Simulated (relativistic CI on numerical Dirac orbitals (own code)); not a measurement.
Computed by Dirac-Coulomb-Breit CI, separate exchange-only KLI orbitals for each configuration, QED by a radiative potential, unscaled Slater integrals (own radial code, finite nucleus).

The strongest absorption lines from the ground level of an ion, among the configurations computed and to levels below about 5910 eV (vacuum wavelength in nm, gf): 0.25539 (0.39), 0.30698 (1.3), 0.31209 (0.1), 0.32914 (5.2), 0.34382 (3.3), 0.37315 (0.42), 0.40275 (0.27), 0.42028 (0.19).

Problem. Which ion is it?
A. Pa⁶³⁺
B. Pa⁶⁵⁺
C. Md⁷³⁺
D. Tl⁵³⁺

Solution. A. Pa⁶³⁺ has 28 electrons and the ground level 3s²3p⁶3d¹⁰ ¹S0; the strongest line goes to 3s²3p⁶3d⁹4f ¹P°1. The pattern of lines fixes the number of electrons, and along that sequence the line energies rise steadily with the charge (about as its square where n changes within one kind of shell, about linearly where n is kept but much faster in heavy ions where fine structure, which grows about as Z⁴, sets the gap, and irregularly where shells cross), which fixes Z. Configurations outside the model, such as inner-shell arrays, can give stronger lines. At this charge energies of transitions that change n are usually good to better than 1 %, and those within a shell (Δn = 0) to a few per cent.

LS names give the leading component of a level, which can be under half, so a name can repeat, a term be missing and a line seem to break the LS rules.

The run behind this took 1.1 s of wall time on one thread (processor not recorded).
